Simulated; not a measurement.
Neutral strontium, configuration [Ar] 3d10 4s1 4p6 5s2 4d1 (not the ground configuration). Method: Dirac Kohn-Sham, PBE, spin-unpolarised, spherical densities, finite nucleus; open shells fill j = l - 1/2 first; Fermi nuclear charge, rms radius 4.224 fm; computed with a radial shooting solver on a logarithmic mesh with Libxc functionals.

Unscreened Slater integrals over Kohn-Sham orbitals (hartree). Large and small components are both included. Empty in this configuration: 4d5/2.

F0(4d3/2,4d3/2): 0.33397
F2(4d3/2,4d3/2): 0.15828
F0(4d3/2,5s1/2): 0.25449
G2(4d3/2,5s1/2): 0.078580
F0(4d3/2,4p3/2): 0.41540
F2(4d3/2,4p3/2): 0.17993
G1(4d3/2,4p3/2): 0.20995
G3(4d3/2,4p3/2): 0.12579
F0(4d3/2,4p1/2): 0.41753
G1(4d3/2,4p1/2): 0.20601
F0(4d3/2,4d5/2): 0.33212
F2(4d3/2,4d5/2): 0.15732
G2(4d3/2,4d5/2): 0.15730
G4(4d3/2,4d5/2): 0.099600
F0(5s1/2,5s1/2): 0.22213
F0(5s1/2,4p3/2): 0.28092
G1(5s1/2,4p3/2): 0.019466
F0(5s1/2,4p1/2): 0.28148
G1(5s1/2,4p1/2): 0.018540
F0(5s1/2,4d5/2): 0.25374
G2(5s1/2,4d5/2): 0.079533
F0(4p3/2,4p3/2): 0.58647
F2(4p3/2,4p3/2): 0.30806
F0(4p3/2,4p1/2): 0.59245
G2(4p3/2,4p1/2): 0.31085
F0(4p3/2,4d5/2): 0.41208
F2(4p3/2,4d5/2): 0.17737
G1(4p3/2,4d5/2): 0.20599
G3(4p3/2,4d5/2): 0.12340
F0(4p1/2,4p1/2): 0.59866
F0(4p1/2,4d5/2): 0.41416
G3(4p1/2,4d5/2): 0.12103
F0(4d5/2,4d5/2): 0.33030
F2(4d5/2,4d5/2): 0.15639
F4(4d5/2,4d5/2): 0.099000

Run time: the calculation behind this needed 0.16 s of wall time on one thread (processor not recorded).
